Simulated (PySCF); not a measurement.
NICS in rings of unrelated molecules.

NICS = −σ at a ghost point: NICS(0) at the centroid of the ring atoms, NICS(1) 1 Å to either side along the normal of their mean plane, zz for the tensor component along that normal. Level: GIAO PBE0/pcSseg-1 (PySCF, non-relativistic, gas phase) on the GFN2-xTB geometries, one conformer each. Atom numbers follow the mapped SMILES.

Question: Order these rings by mean NICS(1)zz, lowest (most negative) first (ppm).
A. ring C5–C6–C7–C8–C9–C10 in `[CH:1]#[C:2][C:3]#[C:4][C:5]1=[CH:6][CH2:7][CH:8]=[CH:9][CH2:10]1`
B. ring C2–C3–P4–C5–S7 in `[CH3:1][c:2]1[cH:3][p:4][c:5]([Cl:6])[s:7]1`
C. ring C6–C7–C8–C9–C10–C11 in `[CH2:1]=[CH:2][C@H:3]1[O:4][CH2:5][c:6]2[cH:7][cH:8][cH:9][cH:10][c:11]21`
D. ring Si2–O3–C4–C5–O6 in `[SH:1][SiH:2]1[O:3][CH2:4][CH2:5][O:6]1`
E. ring C3–C4–C5–N6–Si7 in `[F:1][CH2:2][C@@H:3]1[CH2:4][CH2:5][NH:6][SiH2:7]1`
F. ring C2–C3–C4–C7 in `[F:1][C@H:2]1[CH2:3][C@@H:4]([NH:5][SiH3:6])[CH2:7]1`
G. ring C3–C4–Si5 in `[CH3:1][S:2][C@H:3]1[CH2:4][SiH2:5]1`

Answer: C (-28.3), B (-19.9), G (-16.8), D (-5.3), E (-3.0), F (1.0), A (3.1).

```
                   SMILES                                                      ring  NICS(0)  NICS(1)  NICS(1)zz  HOMA  rms pucker (Å)  ring atoms with four or more neighbours
     C=C[C@H]1OCc2ccccc21          6-membered carbocycle; formal bonds all aromatic     -8.6    -11.3      -28.3  0.99            0.00                                        0
             Cc1cpc(Cl)s1   5-membered ring with P and S; formal bonds all aromatic    -10.1     -9.7      -19.9  0.70            0.00                                        0
         CS[C@H]1C[SiH2]1          3-membered ring with Si; formal bonds all single    -27.8     -8.3      -16.8     –            0.00                                        3
             S[SiH]1OCCO1  5-membered ring with 2 O and Si; formal bonds all single     -7.5     -2.6       -5.3     –            0.10                                        3
      FC[C@@H]1CCN[SiH2]1    5-membered ring with N and Si; formal bonds all single     -6.6     -3.5       -3.0     –            0.17                                        4
F[C@H]1C[C@@H](N[SiH3])C1            4-membered carbocycle; formal bonds all single     -2.5     -2.1        1.0     –            0.09                                        4
         C#CC#CC1=CCC=CC1    6-membered carbocycle; formal bonds 2 double, 4 single      1.8     -0.8        3.1     –            0.00                                        2
```

NICS(0) gives another order. The isotropic NICS(1) gives another order. HOMA uses Krygowski's 1993 parameters; it is left out where a ring has a four-coordinate atom, a triple bond, no multiple bond or a kind of bond without parameters. NICS(1) and NICS(1)zz are means over the two faces.

Time and hardware: 7 timed runs behind this (PBE0/pcSseg-1 NMR shielding; inputs of 11 to 21 atoms) took 18 to 57 s of wall time each (median 28 s), on one thread of various AMD EPYC, Arm Neoverse and Intel Xeon processors (where recorded). Some machines were shared with other jobs, which can slow a run.
